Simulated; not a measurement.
Hs39+, 69 electrons, occupied as [Xe] 4f13 6s2 (not the ground configuration). All-electron calculation, scalar-relativistic Kohn-Sham, r2SCAN, spin-polarised, spherical densities, finite nucleus; open shells are filled with parallel spins first (spin-orbit coupling, left out, can overturn this in heavy ions); meta-GGA in the generalised Kohn-Sham scheme; Fermi nuclear charge, rms radius 5.97 fm (estimated from 0.836 A^(1/3) + 0.57 fm). Program: a radial shooting solver on a logarithmic mesh with Libxc functionals.

Local quantities along the radius. ELF = 1/(1 + alpha^2) is the electron localisation function; alpha = (tau - tau_W)/tau_unif compares the Pauli kinetic energy density with that of the uniform gas (summed over spins); 4 pi r^2 rho is in e/bohr. tau is taken from the large components.

r (bohr),ELF,alpha,4 pi r^2 rho
0.001198,1.000,0.02145,65.45
0.001373,0.999,0.02421,74.60
0.001572,0.999,0.02761,84.51
0.001802,0.999,0.03186,95.08
0.002064,0.999,0.03724,106.1
0.002346,0.998,0.04370,116.8
0.002688,0.997,0.05262,128.0
0.003079,0.996,0.06450,138.8
0.003528,0.994,0.08064,148.5
0.004042,0.990,0.1030,156.8
0.00463,0.982,0.1347,163.0
0.005305,0.969,0.1803,166.5
0.006078,0.942,0.2471,167.2
0.006908,0.897,0.3386,165.1
0.007914,0.813,0.4790,160.4
0.009067,0.686,0.6760,154.1
0.01039,0.537,0.9281,147.6
0.0119,0.412,1.194,142.8
0.01363,0.344,1.381,141.9
0.01562,0.341,1.390,146.7
0.0179,0.402,1.220,158.0
0.02034,0.504,0.9916,173.7
0.0233,0.625,0.7752,193.3
0.0267,0.714,0.6325,211.1
0.03059,0.754,0.5706,222.1
0.03505,0.740,0.5923,222.2
0.04015,0.662,0.7150,211.3
0.046,0.520,0.9600,193.8
0.0527,0.384,1.265,178.6
0.0599,0.341,1.389,174.3
0.06862,0.411,1.196,184.0
0.07862,0.558,0.8893,203.1
0.09007,0.676,0.6915,218.3
0.1032,0.704,0.6486,216.2
0.1182,0.622,0.7794,193.8
0.1355,0.444,1.119,162.9
0.1552,0.323,1.447,142.3
0.1764,0.373,1.296,141.8
0.2021,0.551,0.9029,153.9
0.2315,0.679,0.6873,159.8
0.2652,0.693,0.6663,145.5
0.3039,0.606,0.8061,114.7
0.3482,0.465,1.073,82.01
0.3989,0.386,1.260,57.86
0.457,0.419,1.177,42.07
0.5194,0.454,1.097,30.65
0.595,0.373,1.297,20.44
0.6817,0.274,1.630,12.97
0.781,0.300,1.529,8.035
0.8948,0.461,1.082,4.492
1.025,0.640,0.7499,1.967
1.175,0.725,0.6162,0.6051
1.346,0.700,0.6544,0.1215
1.529,0.525,0.9506,0.01724
1.752,0.193,2.043,0.001280

On this mesh the ELF has minima near r = 0.016, 0.060, 0.16, 0.40, 0.68 bohr, which separate the shells, and maxima near 0.031 (0.75), 0.10 (0.70), 0.27 (0.69), 0.52 (0.45), 1.2 (0.72).

Timing: the calculation behind this took 0.37 s on one thread of Arm Neoverse N1. The host was shared with other jobs.
